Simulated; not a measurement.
[closo-2-(Et)B7H6]2- (C2H11B7²⁻), relaxed as a singlet with RKS PBE-D4/def2-SVPD, starting from the GFN2-xTB geometry. Force threshold 0.02 eV/Å.

A multiply charged anion in the gas phase is held together partly by the finite basis. The highest occupied level of the charge -2 singlet lies above zero (up to 3.51 eV). The electron is either unbound and held by the finite basis, or the level is raised by self-interaction error.

Start:

```tsv
atom	x (Å)	y (Å)	z (Å)
B1	-0.1330	-0.0564	-1.6992
B2	-0.1788	0.3033	-0.1046
B3	1.1506	-0.7937	-0.6595
B4	0.2161	-2.2958	-0.3404
B5	0.0254	-1.0792	0.7372
B6	-1.1289	-1.1477	-0.6524
B7	0.1131	-1.6640	-1.8478
C8	-0.4265	1.8307	0.5156
C9	0.2462	2.0779	1.8701
H10	-0.2607	0.7615	-2.6392
H11	-1.5070	2.0203	0.6453
H12	-0.0730	2.6221	-0.1708
H13	0.0437	3.0824	2.2929
H14	-0.0929	1.3359	2.5920
H15	1.3278	1.9722	1.7747
H16	2.3890	-0.6101	-0.6641
H17	0.4030	-3.5051	-0.0618
H18	0.0438	-1.2091	1.9841
H19	-2.3663	-1.3370	-0.6514
H20	0.2083	-2.3084	-2.9206
```

```
step  energy (eV)  largest force component (eV/Å)  SCF passes
   1   -6973.0286                           1.396          20
   2   -6973.1475                           0.550          19
   3   -6973.1719                           0.061          21
   4   -6973.1724                           0.020          22
   5   -6973.1725                           0.009          21
```

Force components are those of the run's own axes.

End:

```xyz
20

B    -0.129   -0.042   -1.722
B    -0.187    0.335   -0.099
B     1.156   -0.784   -0.654
B     0.216   -2.325   -0.336
B     0.022   -1.079    0.757
B    -1.136   -1.134   -0.655
B     0.118   -1.682   -1.874
C    -0.427    1.814    0.518
C     0.253    2.077    1.872
H    -0.254    0.788   -2.625
H    -1.527    1.963    0.635
H    -0.103    2.600   -0.208
H     0.053    3.098    2.286
H    -0.075    1.327    2.620
H     1.354    1.960    1.780
H     2.379   -0.598   -0.650
H     0.399   -3.510   -0.053
H     0.038   -1.187    1.984
H    -2.362   -1.308   -0.651
H     0.213   -2.314   -2.927
```

By distances, no bond broke or formed. The bond that changes most is B2–C8, from 1.67 to 1.62 Å (atoms count from 1).

No frequencies were taken in this run, so the end may be a saddle point.

Run time 17 s (4 threads of Arm Neoverse V2 on a shared host).
